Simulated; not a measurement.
Values are calculated unless marked as measured or tabulated.
Pa IV, configuration [Rn] 5f1.5 6d0.5 (fractional occupations, a model configuration). Code: a radial shooting solver on a logarithmic mesh with Libxc functionals. Model: Dirac Kohn-Sham, PBE, spin-unpolarised, spherical densities, finite nucleus; open shells fill j = l - 1/2 first; Fermi nuclear charge, rms radius 5.6995 fm.

Normalised radial functions P(r) = r R(r) (large component), r in bohr:

r           5d5/2    6p3/2    5f7/2
0.001383   0.0000   0.0021   0.0000
0.001874   0.0001   0.0037   0.0000
0.00254    0.0002   0.0063   0.0000
0.003443   0.0005   0.0107   0.0000
0.004703   0.0011   0.0182   0.0000
0.006374   0.0026   0.0298   0.0000
0.008639   0.0059   0.0475   0.0001
0.01171    0.0131   0.0725   0.0002
0.01587    0.0281   0.1044   0.0005
0.02168    0.0590   0.1388   0.0015
0.02938    0.1146   0.1596   0.0043
0.03982    0.2051   0.1437   0.0115
0.05396    0.3274   0.0659   0.0288
0.07372    0.4446  -0.0755   0.0678
0.09991    0.4525  -0.2023   0.1393
0.1354     0.2351  -0.1877   0.2481
0.1835    -0.2113   0.0314   0.3660
0.2487    -0.6201   0.2810   0.4164
0.3398    -0.5506   0.2248   0.2959
0.4605     0.1207  -0.1784  -0.0222
0.6241     0.9200  -0.4654  -0.4402
0.8458     1.2160  -0.1931  -0.7689
1.155      0.8912   0.4615  -0.8669
1.566      0.4085   0.8580  -0.7442
2.122      0.1135   0.7477  -0.5082
2.876      0.0171   0.3828  -0.2695
3.898      0.0012   0.1134  -0.1048
5.325      0.0000   0.0159  -0.0248
7.217      0.0000   0.0009  -0.0032

5d5/2: eigenvalue -113.93 eV, 2 radial nodes at r = 0.161, 0.441 bohr, <r> = 0.918 bohr, 90 % of the charge inside 1.34 bohr. 6p3/2: eigenvalue -43.084 eV, 4 radial nodes at r = 0.0631, 0.177, 0.409, 0.933 bohr, <r> = 1.87 bohr, 90 % of the charge inside 2.67 bohr. 5f7/2 (empty): eigenvalue -25.238 eV, 1 radial node at r = 0.453 bohr, <r> = 1.48 bohr, 90 % of the charge inside 2.36 bohr.

Time and hardware: the run behind this took 0.16 s (wall time) on one thread (processor not recorded).
